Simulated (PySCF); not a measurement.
Choosing a molecule for a target property.

Each SMILES stands for a single optimised conformer of the isolated species, non-relativistic unless stated; the electronic structure was computed with PySCF and density fitting.

Dipoles, sizes and rotational constants follow the conformer. The torsions of the flexible species, by atom-mapped SMILES:
- `[CH3:1][NH:2][C:3](=[O:4])[C@H:5]([CH3:6])[C:7]#[N:8]`: C1–N2–C3–O4 -2°, N2–C3–C5–C6 84°
- `[CH:1]#[C:2][Si@@H:3]([SiH3:4])[NH:5][CH3:6]`: C2–Si3–N5–C6 -76°
- `[CH3:1][CH2:2][CH2:3][c:4]1[n:5][cH:6][n:7][o:8]1`: C1–C2–C3–C4 64°, C2–C3–C4–N5 -115°
- `[F:1][C@H:2]1[CH2:3][Si@H:4]([CH2:5][SiH3:6])[CH2:7]1`: C3–Si4–C5–Si6 73°

The conformers of `O[C@H]1C=CCC1` aren't listed.

Task: Wanted: lowest triplet excitation (Tamm–Dancoff) between 4.5 eV and 5 eV (TDA PBE0/def2-SVPD) and HOMO energy below -7 eV (PBE0/def2-SVPD), at GFN2-xTB geometries. Which candidate meets both?
A. `CCCc1ncno1`
B. `CC1=COCC1`
C. `O[C@H]1C=CCC1`
D. `C#C[Si@@H]([SiH3])NC`
E. `C[C@@H](C(=O)NC)C#N`

Result: A. Computed values:
```
             species  lowest triplet excitation (Tamm–Dancoff)  HOMO energy
           CC1=COCC1                                   3.97 eV     -5.88 eV
       O[C@H]1C=CCC1                                   4.38 eV     -7.27 eV
          CCCc1ncno1                                   4.57 eV     -8.28 eV
C#C[Si@@H]([SiH3])NC                                   4.74 eV     -6.93 eV
 C[C@@H](C(=O)NC)C#N                                   5.30 eV     -7.91 eV
```

Task: Wanted: lowest singlet excitation above 5.9 eV (TDDFT PBE0/def2-SVPD) and electronic spatial extent ⟨r²⟩ about the centre of nuclear charge above 1060 bohr² (PBE0/def2-SVPD), at GFN2-xTB geometries. Which candidate meets both?
A. `C#C[Si@@H]([SiH3])NC`
B. `CNC(=O)[C@H](C)C#N`
C. `CC1=COCC1`
D. `c1(oncn1)CCC`
E. `C([Si@H]1C[C@H](F)C1)[SiH3]`

Result: E. Computed values:
```csv
species,lowest singlet excitation,electronic spatial extent ⟨r²⟩ about the centre of nuclear charge
C#C[Si@@H]([SiH3])NC,5.13 eV,1095 bohr²
CC1=COCC1,5.44 eV,563 bohr²
CNC(=O)[C@H](C)C#N,5.84 eV,1024 bohr²
c1(oncn1)CCC,6.00 eV,975 bohr²
C([Si@H]1C[C@H](F)C1)[SiH3],7.08 eV,1619 bohr²
```

Task: Wanted: smallest rotational constant below 1.2 GHz (GFN2-xTB) and HOMO–LUMO gap above 6.5 eV (PBE0/def2-SVPD), at GFN2-xTB geometries. Which candidate meets both?
A. `C#C[Si@@H]([SiH3])NC`
B. `CC1=COCC1`
C. `CNC(=O)[C@H](C)C#N`
D. `F[C@H]1C[Si@H](C[SiH3])C1`

Result: D. Computed values:
```
                  species  smallest rotational constant  HOMO–LUMO gap
F[C@H]1C[Si@H](C[SiH3])C1                     0.702 GHz        8.15 eV
     C#C[Si@@H]([SiH3])NC                     1.183 GHz        6.39 eV
       CNC(=O)[C@H](C)C#N                     1.241 GHz        7.86 eV
                CC1=COCC1                     2.334 GHz        6.59 eV
```

Run times: 6 timed runs behind this (TDDFT PBE0/def2-SVPD; inputs of 14 to 18 atoms) took 21 to 82 s of wall time each (median 39 s), on one thread of various Arm Neoverse and Intel Xeon processors (where recorded). Some hosts were shared, so the times are rough.
